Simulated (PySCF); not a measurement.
Mean harmonic wavenumber (cm⁻¹) of eight silicon and germanium compounds: PBE-D3(BJ) beside PBE0-D3(BJ), computed with PySCF for isolated molecules in the bases named; differences from unrounded values. The eight are the first of their class met in an unordered collection, after screening for sound electronic states; none was chosen by its value. Each level has its own optimised geometry.

```
molecule                                                           basis  PBE0-D3(BJ)
--------------------------------------------------------------  --------  -----------
C2H5FN2Si, SMILES N[Si@@H]1C=N[C@@H]1F                          def2-SVP         1223
C4H9FSi, SMILES CC/C=C(\F)[SiH3]                                def2-SVP         1312
C3H7NSi, SMILES NC=C=C[SiH3]                                    def2-SVP         1305
C2H7ClOSi, SMILES C[C@@H](O)[SiH2]Cl                            def2-SVP         1304
2,5-dihydro-1H-silol-1-amine (C4H9NSi), SMILES C1C[SiH](CC=1)N  def2-SVP         1380
Cl2H4Si2, SMILES [SiH3][SiH](Cl)Cl                              def2-SVP          910
Ge(H)(Br)(Me)2 (C₂H₇BrGe), SMILES [CH3][GeH]([CH3])[Br]         def2-SVP         1337
Ge(H)2(vinyl)(OH) (C2H6GeO), SMILES [CH](=C)[GeH2][OH]          def2-SVP         1311
```

**Question.** Estimate the PBE-D3(BJ) values and say how PBE-D3(BJ) differs from PBE0-D3(BJ) over the set. (An estimate is asked for; the answer gives what the named calculation found.)

**Answer.** 
```json
[
 {"molecule": "C2H5FN2Si, SMILES N[Si@@H]1C=N[C@@H]1F", "PBE-D3(BJ)": "1175", "difference": "-48"},
 {"molecule": "C4H9FSi, SMILES CC/C=C(\\F)[SiH3]", "PBE-D3(BJ)": "1268", "difference": "-44"},
 {"molecule": "C3H7NSi, SMILES NC=C=C[SiH3]", "PBE-D3(BJ)": "1259", "difference": "-46"},
 {"molecule": "C2H7ClOSi, SMILES C[C@@H](O)[SiH2]Cl", "PBE-D3(BJ)": "1259", "difference": "-46"},
 {"molecule": "2,5-dihydro-1H-silol-1-amine (C4H9NSi), SMILES C1C[SiH](CC=1)N", "PBE-D3(BJ)": "1335", "difference": "-46"},
 {"molecule": "Cl2H4Si2, SMILES [SiH3][SiH](Cl)Cl", "PBE-D3(BJ)": "879", "difference": "-31"},
 {"molecule": "Ge(H)(Br)(Me)2 (C₂H₇BrGe), SMILES [CH3][GeH]([CH3])[Br]", "PBE-D3(BJ)": "1294", "difference": "-43"},
 {"molecule": "Ge(H)2(vinyl)(OH) (C2H6GeO), SMILES [CH](=C)[GeH2][OH]", "PBE-D3(BJ)": "1264", "difference": "-47"}
]
```
PBE-D3(BJ) lies below PBE0-D3(BJ) in 8 and above it in 0 of the eight; the mean signed difference is -44 and the largest -48 cm⁻¹.
